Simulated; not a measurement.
Someone proposes this structure and relaxes it. W(O)2(OH), start shape: pyramidal, angles summing to 284°.

```xyz
5

W     -0.4901     0.0033     0.8413
O     -1.2088    -1.2415    -0.0568
O     -1.2090     1.2485    -0.0571
O      1.0379     0.0033    -0.1134
H      1.8701    -0.0135    -0.6140
```
Charge 0, spin multiplicity 2.

What does the optimisation end at, by PBE0/def2-TZVP with def2 ECPs, unrestricted as run?

After 12 energy evaluations the energy has fallen by 167.8 kJ/mol and the intended bonds are there, in a shape that is pyramidal, angles summing to 348°. The end point (Cs): first-order saddle, 254i cm⁻¹. The lowest imaginary mode moves mainly H5. The symmetry of the start probably held the run here.
Pushed off the saddle, the structure relaxes by a further 2.73 kJ/mol and now the bonds are those of the previous point, in a shape that is pyramidal, angles summing to 350° (now against before: sorted bond angles differing by up to 14°; H–O–W–O torsions 2/141° against 69°). The end point (C1): minimum.

Final geometry:
```xyz
5

W     -0.4794    -0.0271     0.3790
O     -1.4687    -1.4039     0.1895
O     -1.3341     1.4132     0.0588
O      1.3337    -0.1958    -0.0923
H      1.9491     0.3912    -0.5349
```

At the end point <S²> = 0.76. Spin–orbit coupling is left out, which matters for heavy atoms. The multiplicity was held at 2; other spin states were not compared, and one may lie lower. Bonds are judged by distance (1.2 times the sum of covalent radii, 1.32 for bridging hydrogen, 1.5 where pieces are held stiffly; atoms across a flat four-ring of two O, N, S or halogen bridges, and doubly bridged s-block atoms, are not joined).
